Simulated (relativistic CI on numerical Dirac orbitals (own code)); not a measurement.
## Line list: Forbidden lines, Sg63+

Method of calculation: Dirac-Coulomb-Breit CI, orbitals from a KLI potential per configuration, model QED (radiative potential, 1s self-energy scaled to tabulated hydrogen-like ionisation energies), unscaled Slater integrals (own radial code, finite nucleus).

Configuration list (outside the closed core [Ar] 3d10): 4s²4p⁶4d⁷, 4s²4p⁶4d⁶4f, 4s²4p⁵4d⁸, 4s²4p⁵4d⁷4f, 4s4p⁶4d⁸, 4s4p⁶4d⁷4f, 4s²4p⁶4d⁶5s, 4s²4p⁶4d⁵4f5s, 4s²4p⁶4d⁶5p, 4s²4p⁵4d⁷5s, 4s²4p⁶4d⁶5f, 4s²4p⁶4d⁵5s5p, 4p⁶4d⁸4f, 4s²4p⁶4d⁶6s, 4s4p⁶4d⁷5s, 4p⁶4d⁹, 4p⁵4d¹⁰, 4p⁵4d⁹4f, 4s²4p⁶4d⁵5s², 4s²4p⁶4d⁴4f5s², 4s²4p⁵4d⁵4f5s², 4s4p⁶4d⁵4f5s², 4p⁶4d⁸5s, 4p⁵4d⁹5s, 4p⁵4d⁸4f5s, 4p⁶4d⁷5s², 4p⁶4d⁶4f5s², 4p⁵4d⁸5s², 4p⁵4d⁷4f5s². Double excitations out of closed p, d and f shells are left out; levels of such configurations are missing from the list, as are those of other unlisted configurations, and high levels can miss mixing partners.

| λ vac (Å) | Lower | Upper | Type | A (s⁻¹) | gf | Branching (%) |
| --- | --- | --- | --- | --- | --- | --- |
| 91.418 | 4s²4p⁶4d⁷ ⁴P5/2 [7] | 4s²4p⁶4d⁷ ²D5/2 [18] | M1 | 6.20e+06 | 4.66e-05 | 29.4 |
| 94.022 | 4s²4p⁶4d⁶4f ⁴I°15/2 [34] | 4s²4p⁶4d⁶4f ⁴I°13/2 [147] | M1 | 4.59e+06 | 8.52e-05 | 2.7 |
| 95.027 | 4s²4p⁶4d⁷ ²D5/2 [3] | 4s²4p⁶4d⁷ ²D3/2 [12] | M1 | 4.49e+06 | 2.43e-05 | 74.0 |
| 97.804 | 4s²4p⁶4d⁷ ⁴F7/2 [4] | 4s²4p⁶4d⁷ ²G7/2 [17] | M1 | 5.20e+06 | 5.97e-05 | 28.5 |
| 97.920 | 4s²4p⁶4d⁷ ²F5/2 [11] | 4s²4p⁶4d⁷ ²D5/2 [18] | M1 | 6.37e+06 | 5.49e-05 | 30.2 |
| 99.778 | 4s²4p⁶4d⁷ ⁴F5/2 [13] | 4s²4p⁶4d⁷ ²D3/2 [27] | M1 | 2.69e+07 | 1.60e-04 | 61.2 |
| 99.847 | 4s²4p⁶4d⁷ ⁴F9/2 [1] | 4s²4p⁶4d⁷ ²H11/2 [9] | M1 | 9.06e+05 | 1.62e-05 | 98.1 |
| 101.21 | 4s²4p⁶4d⁷ ⁴F9/2 [5] | 4s²4p⁶4d⁷ ²G7/2 [17] | M1 | 7.12e+06 | 8.75e-05 | 39.0 |
| 102.18 | 4s²4p⁶4d⁷ ⁴P3/2 [14] | 4s²4p⁶4d⁷ ²D3/2 [27] | M1 | 1.38e+07 | 8.62e-05 | 31.3 |
| 102.53 | 4s²4p⁶4d⁷ ⁴F9/2 [5] | 4s²4p⁶4d⁷ ²H9/2 [15] | M1 | 1.01e+07 | 1.60e-04 | 55.8 |
| 104.14 | 4s²4p⁶4d⁷ ⁴F7/2 [4] | 4s²4p⁶4d⁷ ⁴F5/2 [13] | M1 | 2.79e+07 | 2.73e-04 | 81.3 |
| 104.69 | 4s²4p⁶4d⁷ ⁴F9/2 [1] | 4s²4p⁶4d⁷ ⁴F9/2 [5] | M1 | 1.07e+07 | 1.75e-04 | 99.8 |
| 104.72 | 4s²4p⁶4d⁶4f ²L°17/2 [68] | 4s²4p⁶4d⁶4f ²M°17/2 [215] | M1 | 5.85e+06 | 1.73e-04 | 67.3 |
| 104.78 | 4s²4p⁶4d⁶4f ⁴K°13/2 [64] | 4s²4p⁶4d⁶4f ⁴L°13/2 [209] | M1 | 9.79e+06 | 2.26e-04 | 2.4 |
| 106.20 | 4s²4p⁶4d⁷ ²P1/2 [8] | 4s²4p⁶4d⁷ ⁴P1/2 [16] | M1 | 1.66e+07 | 5.61e-05 | 75.1 |
| 106.37 | 4s²4p⁶4d⁷ ²D5/2 [3] | 4s²4p⁶4d⁷ ²F5/2 [11] | M1 | 3.96e+06 | 4.03e-05 | 85.0 |
| 107.64 | 4s²4p⁶4d⁷ ²H11/2 [9] | 4s²4p⁶4d⁷ ²H9/2 [15] | M1 | 6.36e+06 | 1.11e-04 | 35.1 |
| 107.89 | 4s²4p⁶4d⁷ ⁴P3/2 [6] | 4s²4p⁶4d⁷ ⁴P3/2 [14] | M1 | 1.46e+07 | 1.02e-04 | 49.8 |
| 108.25 | 4s²4p⁶4d⁷ ²P3/2 [2] | 4s²4p⁶4d⁷ ²P1/2 [8] | M1 | 1.29e+07 | 4.55e-05 | 99.7 |
| 108.60 | 4s²4p⁶4d⁷ ⁴F9/2 [1] | 4s²4p⁶4d⁷ ⁴F7/2 [4] | M1 | 1.77e+07 | 2.51e-04 | 89.9 |
| 109.02 | 4s²4p⁶4d⁷ ²P3/2 [2] | 4s²4p⁶4d⁷ ⁴P5/2 [7] | M1 | 5.28e+06 | 5.65e-05 | 49.2 |
| 109.25 | 4s²4p⁶4d⁷ ⁴P5/2 [7] | 4s²4p⁶4d⁷ ⁴P3/2 [14] | M1 | 1.37e+07 | 9.82e-05 | 46.9 |
| 110.01 | 4s²4p⁶4d⁷ ²D3/2 [12] | 4s²4p⁶4d⁷ ²D5/2 [18] | M1 | 4.82e+06 | 5.25e-05 | 22.8 |
| 110.41 | 4s²4p⁶4d⁷ ²P3/2 [2] | 4s²4p⁶4d⁷ ⁴P3/2 [6] | M1 | 8.77e+06 | 6.41e-05 | 47.3 |
| 110.70 | 4s²4p⁶4d⁷ ⁴P3/2 [6] | 4s²4p⁶4d⁷ ⁴F5/2 [13] | M1 | 3.77e+06 | 4.16e-05 | 11.0 |
| 111.38 | 4s²4p⁶4d⁷ ²F7/2 [10] | 4s²4p⁶4d⁷ ²G7/2 [17] | M1 | 2.86e+06 | 4.25e-05 | 15.7 |
| 112.52 | 4s²4p⁶4d⁶4f ⁴I°15/2 [34] | 4s²4p⁶4d⁶4f ⁶H°15/2 [110] | M1 | 1.01e+07 | 3.06e-04 | 94.7 |
| 115.27 | 4s²4p⁶4d⁷ ²D5/2 [3] | 4s²4p⁶4d⁷ ⁴P5/2 [7] | M1 | 5.40e+06 | 6.45e-05 | 50.3 |
| 116.83 | 4s²4p⁶4d⁷ ²D5/2 [3] | 4s²4p⁶4d⁷ ⁴P3/2 [6] | M1 | 9.75e+06 | 7.98e-05 | 52.6 |
| 125.15 | 4s²4p⁶4d⁷ ²D5/2 [3] | 4s²4p⁶4d⁷ ⁴F7/2 [4] | M1 | 1.98e+06 | 3.72e-05 | 10.0 |

Terms are leading LS components. Brackets give the number of a level in order of energy, since labels repeat. The list gives strong lines, with weight on those to low levels, among the lowest 400 of 10512 levels, so that lines to higher ones, which can be the strongest, are missing. Levels whose partners in the same complex of configurations lie outside the list can be far off, and so can their lines. Rates are taken at the computed energies, electric ones in the length gauge.

At this charge energies of transitions that change n are usually good to better than 1 %, and those within a shell (Δn = 0) to a few per cent.

LS names give the leading component of a level, which can be under half, so a name can repeat, a term be missing and a line seem to break the LS rules.

The run behind this took 21 s of wall time on one thread of Arm Neoverse N1. The host was shared, so the time is rough.
